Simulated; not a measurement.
Values are calculated unless marked as measured or tabulated.
Am, 95 electrons, occupied as [Rn] 5f7 7s2. Code: a radial shooting solver on a logarithmic mesh with Libxc functionals. Model: scalar-relativistic Kohn-Sham, RPBE, spin-polarised, spherical densities, finite nucleus; open shells are filled with parallel spins first (spin-orbit coupling, left out, can overturn this in heavy ions); Fermi nuclear charge, rms radius 5.9048 fm.

Radial electron density D(r) = 4 pi r^2 rho(r):

| r (bohr) | D(r) (e/bohr) | spin D(r) |
|---|---|---|
| 0.000621 | 14.05 | 0.0000121 |
| 0.000862 | 21.63 | 0.0000184 |
| 0.001187 | 32.32 | 0.0000270 |
| 0.001635 | 47.09 | 0.0000380 |
| 0.002269 | 66.86 | 0.0000510 |
| 0.003125 | 89.84 | 0.0000620 |
| 0.004339 | 114.0 | 0.0000634 |
| 0.005975 | 132.3 | 0.0000409 |
| 0.008294 | 138.6 | -0.0000291 |
| 0.01142 | 131.0 | -0.000170 |
| 0.01573 | 121.5 | -0.000426 |
| 0.02184 | 132.7 | -0.000958 |
| 0.03007 | 168.4 | -0.00219 |
| 0.04174 | 188.3 | -0.00432 |
| 0.05749 | 162.4 | 0.000891 |
| 0.07917 | 152.8 | 0.0620 |
| 0.1099 | 182.2 | 0.332 |
| 0.1513 | 147.1 | 0.937 |
| 0.2101 | 114.9 | 1.50 |
| 0.2893 | 132.6 | 0.982 |
| 0.3984 | 79.97 | -0.0152 |
| 0.5531 | 45.06 | 1.45 |
| 0.7617 | 37.64 | 5.00 |
| 1.057 | 20.74 | 6.04 |
| 1.456 | 11.96 | 3.87 |
| 2.021 | 5.354 | 1.45 |
| 2.784 | 1.739 | 0.395 |
| 3.834 | 0.7558 | 0.0783 |
| 5.322 | 0.3105 | -0.00813 |
| 7.329 | 0.06787 | -0.00801 |
| 10.17 | 0.005381 | -0.00132 |
| 14.01 | 0.0001187 | -0.0000444 |

D(r) has 4 maxima, at r = 0.00803, 0.0404, 0.113, 0.278 bohr, and minima at 0.0164, 0.0713, 0.199 bohr, inside which lie 1.83, 10.80, 30.13 electrons.

Run time: the run behind this needed 0.47 s of wall time on one thread (processor not recorded).
